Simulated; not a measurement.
Coupled-cluster diagnostics for Au(NCMe)(OH) (C₂H₄AuNO).

Geometry of the singlet (PBE0-D4/def2-SVP):

```xyz
9

Au   -0.884    0.636    1.966
N    -0.044    0.079    0.285
C     0.441   -0.253   -0.709
C     1.049   -0.670   -1.953
H     2.082   -1.002   -1.772
H     1.064    0.167   -2.666
H     0.480   -1.504   -2.391
O    -1.626    1.173    3.677
H    -2.562    1.374    3.563
```

In the def2 sets Au takes a core potential; there is no spin–orbit coupling. Correlated methods freeze 4 core orbitals; core or outer-core shells of Au are correlated, in sets that lack core-valence functions.

(1) Estimate the CCSD(T) correlation energy, the shares of MP2 and (T), T1 and the reference's ⟨S²⟩ for: charge 0, singlet, own geometry in def2-TZVP; and the rough time on 2 threads of Arm Neoverse V1 on a shared host.

Results:

(1) 
| state | basis | correlation (eV) | MP2 share (%) | (T) share (%) | T1 | ⟨S²⟩ (pure) | wall time |
| --- | --- | --- | --- | --- | --- | --- | --- |
| charge 0, singlet, own geometry | def2-TZVP | -33.524 | 98.4 | 3.9 | 0.018 | 0.00 (0.00) | 3.8 min |
Customary marks for T1 are 0.02 (closed shells), 0.045 (open shells) and about 0.05 (3d metals). T1 stays under 0.02 throughout.
